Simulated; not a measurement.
Basis sets compared for trans-[VCl2(ox)2]2- (VC₄Cl₂O₈²⁻). Charge -2, multiplicity 2. Geometry PBE-D4/def2-SVP. The program on 2 threads of AMD EPYC 7R13 on a shared host and a share (18 GiB) of an NVIDIA H100 80GB HBM3; times are rough, and most runs start from earlier orbitals.

```xyz
15

C    -0.164   -2.646    0.975
C     0.733   -2.708   -0.329
C     0.163    2.646   -0.975
C    -0.733    2.707    0.329
Cl    1.925    0.363    1.306
Cl   -1.924   -0.363   -1.307
O    -0.552   -1.418    1.206
O    -0.426   -3.644    1.638
O     1.214   -3.756   -0.745
O     0.864   -1.515   -0.852
O     0.552    1.418   -1.206
O     0.425    3.644   -1.637
O    -1.214    3.755    0.746
O    -0.864    1.515    0.852
V     0.000    0.000    0.000
```

Single mean-field runs in def2-TZVP are fitted with def2-universal-jkfit. A multiply charged anion in the gas phase is held together partly by the finite basis. At PBE-D4/def2-SVP, PBE-D4/def2-TZVP the highest occupied level of the charge -2 doublet lies above zero (up to 2.45 eV). The electron is either unbound and held by the finite basis, or the level is raised by self-interaction error. Another isomer (doublet) lies 0.17 eV lower at PBE0-D4/def2-TZVP; other spin states weren't run for this one.

| level | functions | energy (Eh) | HOMO (eV) | LUMO (eV) | wall time |
| --- | --- | --- | --- | --- | --- |
| PBE-D4/def2-SVP | 235 | -2616.6923 | 2.45 | 2.72 | 39 s |
| PBE0-D4/def2-SVP | 235 | -2616.7105 | -0.40 | 3.07 | 51 s |

Question: Estimate the rows for PBE-D4/def2-TZVP (with forces), PBE0-D4/def2-TZVP.

Answer: 
| level | functions | energy (Eh) | HOMO (eV) | LUMO (eV) | wall time |
| --- | --- | --- | --- | --- | --- |
| PBE-D4/def2-TZVP (with forces) | 491 | -2618.0337 | 1.92 | 2.21 | 4.3 s |
| PBE0-D4/def2-TZVP | 491 | -2618.0443 | -0.83 | 2.79 | 6 s |
